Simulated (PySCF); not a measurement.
**Finite-field polarisability of Ru²⁺ (ruthenium, charge +2)**

[Kr] 4d6, high-spin 5D determinant. All numbers are calculated (PySCF 2.14, scalar relativity through the core potential, in aug-cc-pVDZ-PP with ECP28MDF (5s5p4d2f, 54 functions)). Frozen: 4s2 4p6. Energy changes in a uniform field (μhartree):

```csv
axis,F (au),HF,MP2,CCSD,CCSD(T)
x,0.0051,-99.091,-103.227,-103.977,-104.527
x,0.0102,-396.439,-412.997,-415.999,-418.201
z,0.0054,-98.819,-101.070,-101.700,-102.057
z,0.0108,-395.380,-404.393,-406.916,-408.348
```

By symmetry the remaining axis equals x.

**Question.** Derive α along x at CCSD(T) from the two fields.

**Answer.** With ΔE = −αF²/2 − γF⁴/24, α = −(16 ΔE(F) − ΔE(2F))/(6F²) = 8.037 bohr³.

**Question.** And the mean polarisability at each level?

**Answer.** The components xx, yy, zz at CCSD(T) are 8.037, 8.037, 6.999, the third axis being equal by symmetry to one of the two computed. Means: HF 7.338, MP2 7.602, CCSD 7.655, CCSD(T) 7.691 bohr³.

A double-zeta set is small for polarisabilities.
